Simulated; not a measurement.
A set of 12 reactions (atomization), with CCSD(T)/CBS values in kJ/mol:

```csv
reaction,ΔE
`CO[Si](F)(F)SC` → 2 C• + 2 F• + 6 H• + O• + S• + Si•,5231.9
`C1CC1C1CC1` → 6 C• + 10 H•,6624.8
`CC(C)[O][InH][F]` → 3 C• + F• + 8 H• + In• + O•,5128.5
`FC[SiH2]S` → C• + F• + 5 H• + S• + Si•,2978.8
`BC(C=O)[SiH2]Cl` → B• + 2 C• + Cl• + 6 H• + O• + Si•,4500.0
`B[N]1[CH2][AlH]1` → Al• + B• + C• + 5 H• + N•,3095.4
`C/C=C(\F)C=S` → 4 C• + F• + 5 H• + S•,4522.2
`CNC(=O)[SiH2]Cl` → 2 C• + Cl• + 6 H• + N• + O• + Si•,4523.1
`BC[SiH]1CC1` → B• + 3 C• + 9 H• + Si•,5199.7
`[OH][Ag-][P+](F)(F)F` → Ag• + 3 F• + H• + O• + P•,2340.6
`C[CH2][Ga][NH2]`• → 2 C• + Ga• + 7 H• + N•,3785.9
`CC(C)(C)[O][Ge][F]` → 4 C• + F• + Ge• + 9 H• + O•,6363.1
```

Gas-phase electronic energies from the program, PBE0-D4/def2-TZVP geometries. CBS: MP2 limit from def2 TZ/QZ plus the TZ coupled-cluster correction, frozen cores. This one scheme is used for every species, atoms too. Functionals use def2-TZVPP. B3LYP here is the variant with VWN-RPA as its local correlation; programs differ in this. Open shells (•) are unrestricted, without spin–orbit coupling. Spin–orbit coupling would lower the free atoms: a little for Al, B, C, Cl, F, O, S, Si; clearly for Ga, Ge; strongly for In. Elements past krypton have def2 core potentials. Bonds to Ag, Ga, Ge, In are less sure, by a few kJ/mol each and by 10 to 20 or more in all where they break to atoms, as the def2 sets lack core-valence functions. Scalar relativity is left out up to krypton. Each species was taken in one conformer, which may not be the lowest.

**Question.** Give the mean, mean absolute and largest difference (level minus CCSD(T)/CBS, kJ/mol) for: PBE-D4, r2SCAN-D4, PBE0-D4, B3LYP-D4, ωB97X-V, B2PLYP, B3LYP, MP2/def2-TZVPP, SCS-MP2/def2-TZVPP, CCSD/def2-TZVPP, CCSD(T)/def2-TZVPP, HF/def2-QZVPP, MP2/def2-QZVPP, MP2/CBS(def2). (Estimate.)

**Answer.** The program gave:
| level | mean | mean absolute | largest |
| --- | --- | --- | --- |
| PBE-D4 | 102.3 | 102.3 | 187.2 |
| r2SCAN-D4 | 21.2 | 22.5 | 49.2 |
| PBE0-D4 | 14.0 | 36.7 | 102.3 |
| B3LYP-D4 | -5.8 | 21.1 | -50.0 |
| ωB97X-V | 15.0 | 16.6 | 35.1 |
| B2PLYP | -49.5 | 49.5 | -85.9 |
| B3LYP | -47.6 | 48.1 | -93.0 |
| MP2/def2-TZVPP | -31.2 | 36.2 | -58.9 |
| SCS-MP2/def2-TZVPP | -65.0 | 65.0 | -94.3 |
| CCSD/def2-TZVPP | -190.4 | 190.4 | -248.8 |
| CCSD(T)/def2-TZVPP | -118.5 | 118.5 | -152.5 |
| HF/def2-QZVPP | -1231.0 | 1231.0 | -1705.3 |
| MP2/def2-QZVPP | 39.4 | 40.1 | 103.4 |
| MP2/CBS(def2) | 87.2 | 87.2 | 146.4 |

The largest T1 diagnostic in the set is 0.018, for Al• (customary mark 0.045).

CCSD(T)/CBS is a level of theory with its own doubt, and the functionals carry their triple-zeta basis error, so these figures describe this set and don't rank the functionals.

Wall-clock times of runs on species here (7 to 16 atoms): PBE-D4/def2-TZVPP single point (12 runs), 2.1 to 12 s each on 2 to 4 threads, plus one NVIDIA H100 GPU for 5 of the runs; r2SCAN-D4/def2-TZVPP single point (12 runs), 2.2 to 11 s each on 2 to 4 threads, plus one NVIDIA H100 GPU for 5 of the runs; MP2/def2-QZVPP single point (12 runs), 4.1 to 48 s each on 2 to 4 threads, plus one NVIDIA H100 GPU for 6 of the runs; PBE0-D4/def2-TZVP vibrational analysis (6 runs), 89 s to 4.2 min each on 2 to 4 threads, plus one NVIDIA H100 GPU for 2 of the runs. They ran on various AMD EPYC and Arm Neoverse processors (where recorded). Some hosts and some GPUs were shared with other jobs. The program was a development build.
